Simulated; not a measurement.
Results of a calculation; reference values are marked as such.
Species: U LIII. Configuration: [Kr] 4d4.

Code: a radial shooting solver on a logarithmic mesh with Libxc functionals. Model: scalar-relativistic Kohn-Sham, LDA (Slater exchange, VWN5 correlation), spin-polarised, spherical densities, finite nucleus; open shells are filled with parallel spins first (spin-orbit coupling, left out, can overturn this in heavy ions); Fermi nuclear charge, rms radius 5.8571 fm.

Energy parts (hartree):
total: -25960.6815
kinetic: 30811.8753
electron-nucleus: -61528.6126
Hartree: 5102.3487
exchange-correlation: -346.2928

Orbitals (lengths in bohr, moments of r in powers of bohr; <r^-3> diverges for s and p1/2):
orbital,occ.,eigenvalue (hartree),<r>,<r^-3>,<r^2>,<r^4>
1s up,1,-4356.688,0.01367,-,0.0002623,1.965e-07
1s down,1,-4356.678,0.01367,-,0.0002623,1.965e-07
2s up,1,-895.8800,0.05734,-,0.003913,0.00002682
2s down,1,-895.6611,0.05733,-,0.003913,0.00002682
2p up,3,-762.0249,0.05338,47490,0.003492,0.00002432
2p down,3,-761.8321,0.05337,47510,0.003492,0.00002431
3s up,1,-297.6958,0.1465,-,0.02457,0.0009035
3s down,1,-297.5441,0.1465,-,0.02455,0.0009017
3p up,3,-260.2589,0.1500,11850,0.02610,0.001054
3p down,3,-260.0954,0.1500,11860,0.02607,0.001051
3d up,5,-228.5253,0.1360,1322,0.02151,0.0007913
3d down,5,-228.3201,0.1359,1322,0.02149,0.0007895
4s up,1,-137.0429,0.2955,-,0.09827,0.01342
4s down,1,-136.5282,0.2956,-,0.09832,0.01344
4p up,3,-123.3647,0.3097,3955,0.1086,0.01658
4p down,3,-122.8592,0.3099,3948,0.1087,0.01663
4d up,4,-110.7945,0.3075,434.2,0.1082,0.01703
4d down,0,-110.2861,0.3077,433.8,0.1083,0.01710

The highest occupied level is 4d up at -3014.9 eV. The density falls to 0.001 e/bohr^3 at r = 0.85 bohr. Spin moment in Bohr magnetons: 4. The spin density at the nucleus is -140.54 e/bohr^3 (1s -22.84, 2s -99.09, 3s -33.61, 4s 15.00). Summed over all electrons, <r^2> = 1.731 bohr^2, which gives a Langevin (diamagnetic) susceptibility term of -1.37 x 10^-6 cm^3/mol. For comparison, the ionisation energy in NIST's Atomic Spectra Database is 3073 eV (theoretical). In exact Kohn-Sham theory the highest level is minus the ionisation energy; the functional's error, spin-orbit coupling or QED terms that a run lacks, the filling of open shells and the uncertainty of a tabulated value can all part the two. The electron density at the nucleus is 6.737e+06 e/bohr^3 (large components only).

Time and hardware: the calculation behind this needed 0.18 s on one thread (processor not recorded).
